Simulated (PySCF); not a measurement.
Spectrum to structure. Theory: TDDFT CAM-B3LYP/def2-SVPD, vertical, gas phase, core orbitals frozen in the response in PySCF 2.14.0, density-fitted response routines. Geometries: PBE0-D3(BJ)/def2-SVP, one conformer each.

```tsv
state	E (eV)	f	main configurations (H = HOMO, L = LUMO)
S1	5.75	0.0068	H→L (65%), H→L+2 (16%), H→L+4 (11%)
S2	6.31	0.016	H→L+1 (54%), H→L+2 (26%), H→L (11%)
S3	6.84	0.0051	H→L+1 (40%), H→L+2 (32%), H→L (13%)
S4	7.10	0.0008	H→L+6 (56%), H→L+4 (26%)
S5	7.20	0.0091	H-1→L (31%), H→L+7 (20%), H-1→L+2 (9%)
S6	7.27	0.025	H→L+3 (70%)
S7	7.47	0.034	H→L+5 (34%), H→L+4 (25%), H→L+6 (17%)
S8	7.56	0.066	H-1→L+2 (25%), H→L+7 (16%), H→L+5 (14%)
S9	7.73	0.130	H-1→L+1 (39%), H-1→L (20%), H-1→L+2 (9%)
S10	7.78	0.0088	H→L+7 (40%), H-1→L+1 (22%), H→L+5 (18%)
```

Question: Which structure fits?
A. `C1C(C2CC2)C1`
B. `C=C[SiH2]C([SiH3])[SiH3]`
C. `[SiH3][SiH]([SiH3])C1CC1`
D. `[SiH3]SC1CC1`

Answer: D. Its S1, at 5.75 eV, is the lowest among the candidates; the nearest of the others has S1 at 6.54 eV. S1 is HOMO→LUMO (65%), HOMO→LUMO+2 (16%), HOMO→LUMO+4 (11%). Löwdin shares by element: HOMO sulfur 66%, carbon 15% or more, silicon 9%; LUMO silicon 33%, sulfur 30%, hydrogen 23% or more. At the same level the other candidates give, for their lowest levels:
- `[SiH3][SiH]([SiH3])C1CC1`: 6.54 eV (f 0.037); 6.69 eV (f 0.131); 7.21 eV (f 0.056); 7.24 eV (f 0.019); 7.34 eV (f 0.031); HOMO -8.73, LUMO 0.89 eV
- `C=C[SiH2]C([SiH3])[SiH3]`: 6.65 eV (f 0.009); 7.03 eV (f 0.422); 7.53 eV (f 0.038); 7.73 eV (f 0.037); 7.80 eV (f 0.046); T1 4.20 eV; HOMO -9.27, LUMO 0.48 eV
- `C1CC1C1CC1`: 7.36 eV (f 0.003); 7.41 eV (f 0.000); 7.76 eV (f 0.047); 7.81 eV (f 0.028); 8.11 eV (f 0.000); T1 7.23 eV; HOMO -8.62, LUMO 1.66 eV

Conformer computed: `[SiH3:1][S:2][CH:3]1[CH2:4][CH2:5]1`: Si1–S2–C3–C4 142°.
Triplets come from the Tamm–Dancoff approximation.

Cost: 4 timed runs behind this (TDDFT CAM-B3LYP/def2-SVPD; inputs of 13 to 18 atoms) needed 47 s to 5 min of wall time each, on one thread of AMD EPYC 7R43 (where recorded). Some hosts were shared, so the times are rough.
